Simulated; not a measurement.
Re3+, configuration [Kr] 4d10 4f14 5s2 5p5 5d4 5f1 (not the ground configuration). Calculated with a radial shooting solver on a logarithmic mesh with Libxc functionals: scalar-relativistic Kohn-Sham, BLYP, spin-polarised, spherical densities, finite nucleus; open shells are filled with parallel spins first (spin-orbit coupling, left out, can overturn this in heavy ions); Fermi nuclear charge, rms radius 5.3698 fm.

Unscreened Slater integrals over Kohn-Sham orbitals (eV). They are taken over the spin-up orbitals. Empty in this configuration: 6s.

| integral | value |
|---|---|
| F0(5f,5f) | 6.7242 |
| F2(5f,5f) | 3.4989 |
| F4(5f,5f) | 2.2794 |
| F6(5f,5f) | 1.6665 |
| F0(5f,5d) | 8.4755 |
| F2(5f,5d) | 2.7490 |
| F4(5f,5d) | 1.4573 |
| G1(5f,5d) | 2.2943 |
| G3(5f,5d) | 1.3838 |
| G5(5f,5d) | 0.97124 |
| F0(5f,4f) | 8.9086 |
| F2(5f,4f) | 0.75550 |
| F4(5f,4f) | 0.25159 |
| F6(5f,4f) | 0.14823 |
| G0(5f,4f) | 0.21501 |
| G2(5f,4f) | 0.21670 |
| G4(5f,4f) | 0.15647 |
| G6(5f,4f) | 0.11808 |
| F0(5f,5p) | 8.6711 |
| F2(5f,5p) | 1.9244 |
| G2(5f,5p) | 0.71359 |
| G4(5f,5p) | 0.48395 |
| F0(5f,6s) | 7.8972 |
| G3(5f,6s) | 2.6228 |
| F0(5d,5d) | 15.481 |
| F2(5d,5d) | 8.1855 |
| F4(5d,5d) | 5.4632 |
| F0(5d,4f) | 19.761 |
| F2(5d,4f) | 4.8340 |
| F4(5d,4f) | 2.3067 |
| G1(5d,4f) | 1.8009 |
| G3(5d,4f) | 1.6196 |
| G5(5d,4f) | 1.2757 |
| F0(5d,5p) | 17.469 |
| F2(5d,5p) | 8.7536 |
| G1(5d,5p) | 10.502 |
| G3(5d,5p) | 6.5307 |
| F0(5d,6s) | 11.725 |
| G2(5d,6s) | 2.9289 |
| F0(4f,4f) | 43.228 |
| F2(4f,4f) | 21.023 |
| F4(4f,4f) | 13.289 |
| F6(4f,4f) | 9.5890 |
| F0(4f,5p) | 25.318 |
| F2(4f,5p) | 8.1189 |
| G2(4f,5p) | 3.4691 |
| G4(4f,5p) | 2.8365 |
| F0(4f,6s) | 13.312 |
| G3(4f,6s) | 0.50811 |
| F0(5p,5p) | 20.731 |
| F2(5p,5p) | 11.228 |
| F0(5p,6s) | 12.385 |
| G1(5p,6s) | 1.1300 |
| F0(6s,6s) | 10.173 |

Derived for the open shells (J is the average intra-shell exchange parameter used in DFT+U). 5p: J = F2/5 = 2.246 eV. 5d: Racah B = F2/49 - 5 F4/441 = 0.1051 eV, C = 35 F4/441 = 0.4336 eV, C/B = 4.13, F4/F2 = 0.667, J = (F2 + F4)/14 = 0.9749 eV. 5f: F4/F2 = 0.651, F6/F2 = 0.476, J = (286 F2 + 195 F4 + 250 F6)/6435 = 0.2893 eV.

The calculation behind this needed 0.35 s (wall time) on one thread (processor not recorded).
